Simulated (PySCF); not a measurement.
Species: C₅H₃ClFO (doublet state).
Geometry (GFN2-xTB, Å), atoms numbered from 1 in this order:
```xyz
11
C5H3ClFO angstrom
C     -2.050   -0.809    0.574
C     -0.821   -0.511    0.322
O      0.256   -1.354    0.533
C      1.377   -0.700    0.145
Cl     2.824   -1.562    0.334
C      1.186    0.540   -0.306
C     -0.282    0.822   -0.271
F     -0.816    1.044   -1.522
H     -3.018   -0.382    0.508
H      1.920    1.224   -0.675
H     -0.571    1.691    0.332
```

As a line formula: `C1=C(Cl)O/C([C@@H]1F)=[C]/[H]` [radical].

Computed with PySCF 2.14.0, UKS B3LYP, pcH-1 on C Cl F H O, non-relativistic, mean-field spin-orbit, GIAO. Geometry: GFN2-xTB; no solvent, vibrations or thermal averaging. A GFN2-xTB geometry isn't a minimum of the functional, and hyperfine couplings can be far from their values at a DFT geometry. No stability test was run, so a lower SCF solution isn't excluded.

(1) Match the computed a_iso(13C) values +276.9, +51.1, -47.4, +6.2, -3.3 MHz with the sites C1; C2; C4; C6; C7.

(2) Match the computed a_iso(1H) values +11.6, -11.1, -0.3 MHz with the sites H9; H10; H11.

## Answers

(1) 
```json
{"site": "C1", "a_iso (MHz)": "+276.9", "ρ(0) (bohr⁻³)": "+0.2465", "position": "largest spin population", "distance from C1 (Å)": "0.00", "spin population": "+1.06", "largest |T| (MHz)": "145.8"}
{"site": "C2", "a_iso (MHz)": "-47.4", "ρ(0) (bohr⁻³)": "-0.0422", "position": "1 bond from C1", "distance from C1 (Å)": "1.29", "spin population": "-0.14", "largest |T| (MHz)": "23.1"}
{"site": "C4", "a_iso (MHz)": "-3.3", "ρ(0) (bohr⁻³)": "-0.0029", "position": "3 bonds from C1", "distance from C1 (Å)": "3.46", "spin population": "0.00", "largest |T| (MHz)": "1.0"}
{"site": "C6", "a_iso (MHz)": "+6.2", "ρ(0) (bohr⁻³)": "+0.0055", "position": "3 bonds from C1", "distance from C1 (Å)": "3.61", "spin population": "0.00", "largest |T| (MHz)": "2.8"}
{"site": "C7", "a_iso (MHz)": "+51.1", "ρ(0) (bohr⁻³)": "+0.0454", "position": "2 bonds from C1", "distance from C1 (Å)": "2.55", "spin population": "+0.07", "largest |T| (MHz)": "16.2"}
```

(2) 
| site | a_iso (MHz) | ρ(0) (bohr⁻³) | position | distance from C1 (Å) | bound to | spin population there | largest \|T\| (MHz) |
| --- | --- | --- | --- | --- | --- | --- | --- |
| H9 | -0.3 | -0.0001 | 1 bond from C1 | 1.06 | C1 | +1.06 | 41.6 |
| H10 | +11.6 | +0.0026 | 4 bonds from C1 | 4.63 | C6 | 0.00 | 2.0 |
| H11 | -11.1 | -0.0025 | 3 bonds from C1 | 2.92 | C7 | +0.07 | 6.6 |

ρ(0) is the spin density at the nucleus and T the dipolar tensor; a_iso includes a spin–orbit part. The largest Mulliken spin populations are on C1 (+1.06), C2 (-0.14) and C7 (+0.07). C1 is the only atom above +0.15.

Run time: the PySCF run behind this (11 atoms in its input) took 55 s of wall time on one thread of Arm Neoverse V2, with a peak memory of 0.86 GiB. The host was shared with other jobs.
